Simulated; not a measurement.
Relative stability

The two ends of one reaction step of C7H9F3O2, closed shell (PBE0-D4/def2-TZVP).

A:

```xyz
21
angstrom
O 0.2034 1.7837 -0.5432
C -0.7608 1.8914 0.3475
C -1.5758 3.1789 0.0881
F -2.1310 3.1407 -1.1239
F -0.7876 4.2525 0.1520
F -2.5366 3.3090 0.9863
O -1.0143 1.1397 1.2401
C 1.0863 -1.2942 -0.1303
C 0.9616 -1.6219 1.3223
C -0.0097 -1.6491 -1.0292
C -1.1680 -2.1822 -0.6484
C 2.1680 -0.6713 -0.6234
H 0.7043 0.9513 -0.3914
H 1.8573 -1.3260 1.8682
H 0.8102 -2.6957 1.4608
H 0.1038 -1.1052 1.7598
H 0.1571 -1.4380 -2.0828
H -1.9416 -2.4114 -1.3709
H -1.3868 -2.4001 0.3903
H 2.2578 -0.4555 -1.6833
H 3.0024 -0.3963 0.0115
```

B:

```xyz
21
angstrom
O -0.4026 1.6534 -1.6044
C -0.5431 1.6702 -0.4178
C -1.1776 2.8770 0.3173
F -1.5325 3.8112 -0.5481
F -0.3074 3.4089 1.1789
F -2.2594 2.4995 0.9994
O -0.2218 0.7598 0.4718
C 0.4297 -0.5082 0.0825
C 0.6210 -1.2000 1.4140
C -0.4699 -1.2465 -0.8698
C -1.0468 -2.4137 -0.6298
C 1.7693 -0.2014 -0.5674
H 1.6446 0.2916 -1.5300
H 1.2423 -0.5800 2.0613
H 1.1201 -2.1588 1.2711
H -0.3351 -1.3660 1.9114
H -0.6111 -0.7616 -1.8299
H -1.6609 -2.8909 -1.3843
H -0.9339 -2.9413 0.3102
H 2.3069 -1.1383 -0.7235
H 2.3685 0.4353 0.0871
```

Computed with an electronic-structure code (basis: def2-TZVPP); correlated methods freeze the cores. B3LYP uses VWN-RPA correlation.

(1) Which structure is lower at CCSD(T), and by how much? (An estimate is asked for; the value comes from the calculation.)

The T1 diagnostic stays at or below 0.014. The restricted Hartree–Fock reference is unstable towards an unrestricted one at one or more of these structures.

Answers

(1) Computed: B, by 7.46 kcal/mol (electronic energy, against the other). By their contacts, A is a complex of C₂HF₃O₂ (O=C(O)C(F)(F)F) + C₅H₈ (C=CC(=C)C) and B is C₇H₉F₃O₂ (C=CC(C)(C)OC(=O)C(F)(F)F).

All methods give the same order:

```tsv
method	E(B) − E(A) (kcal/mol)
SPW92	-10.95
PBE-D4	-4.44
BLYP-D4	-1.53
r2SCAN-D4	-6.44
B97M-V	-6.15
PBE0-D4	-7.14
B3LYP-D4	-3.83
r2SCAN0-D4	-8.08
BHLYP-D4	-6.68
CAM-B3LYP-D4	-7.24
wB97X-V	-10.38
wB97M-V	-8.02
B2PLYP	-4.47
PBE-QIDH	-9.20
RPA on PBE	-8.59
HF	-4.51
MP2	-7.65
CCSD	-7.68
CCSD(T)	-7.46
```

For scale, one of the runs: CCSD(T)/def2-TZVPP, 498 basis functions (an equivalent command: `dft run in.yaml --threads 11 --backend cuda`). The run took 41 s on 11 CPU threads and one NVIDIA H100 (shared host), with 1.1 GiB of host memory at its peak.
